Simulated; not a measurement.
Question: Mt, configuration [Rn] 5f14 6d7 7s2 (a chosen configuration; the ground configuration is not known). Method: scalar-relativistic Kohn-Sham, PBE, spin-unpolarised, spherical densities, point nucleus; computed with a radial shooting solver on a logarithmic mesh with Libxc functionals. Some entries of the table are withheld. Estimate them.

orbital,occ.,eigenvalue (eV),<r^2> (bohr^2)
1s,2,-179639.9,0.0001529
2s,2,-36086.50,(1)
2p,6,-27448.06,0.002286
3s,2,-9586.976,(2)
3p,6,-7277.481,0.01721
3d,10,-5830.525,0.01464
4s,2,(3),0.06509
4p,6,-1944.097,0.08173
4d,10,-1393.033,(4)
4f,14,-869.5918,0.08041
5s,2,(5),0.2544
5p,6,-428.6697,0.3406
5d,10,-231.0681,0.4427
6s,2,-113.1132,1.104
6p,6,-50.5310,1.780
5f,14,-49.8869,0.7048
7s,2,-8.1926,8.152
6d,7,-5.8483,4.700

Answer: 
(1) 2s <r^2> (bohr^2): 0.002235
(2) 3s <r^2> (bohr^2): 0.01452
(3) 4s eigenvalue (eV): -2690.242
(4) 4d <r^2> (bohr^2): 0.08814
(5) 5s eigenvalue (eV): -673.9793

Run time: the calculation behind this took 0.4 s of wall time on one thread (processor not recorded).
